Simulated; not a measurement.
The gradient vanishes at this geometry of C3H4O.

```xyz
8

C      0.4272     0.4061    -0.2231
C      1.5053    -0.1060     0.3337
O      2.4655    -0.5642     0.8310
C     -0.9698    -0.1556    -0.0518
H      0.6006     1.2905    -0.8379
H     -1.0561    -1.1858    -0.4276
H     -1.6737     0.4624    -0.6220
H     -1.2989    -0.1472     0.9978
```
Charge 0, spin multiplicity 1.

**Question.** A frequency calculation with PBE-D3(BJ)/def2-TZVP, restricted follows. What does it show?

**Answer.** First-order saddle, 155i cm⁻¹. Modes (cm⁻¹): 155i, 199, 447, 523, 640, 890, 1015, 1051, 1123, 1351, 1366, 1437 (the lowest ones). The lowest imaginary mode moves mainly H7, H8, H6, H5. Stepping along it and relaxing lowers the energy by 0.048 eV: the bonds are kept (that point against this one: another conformation, C–C–C–H torsions 0/120° against 61/180°), and the point group is then Cs (minimum). The finite-difference Hessian keeps the D3 coordination weights fixed.
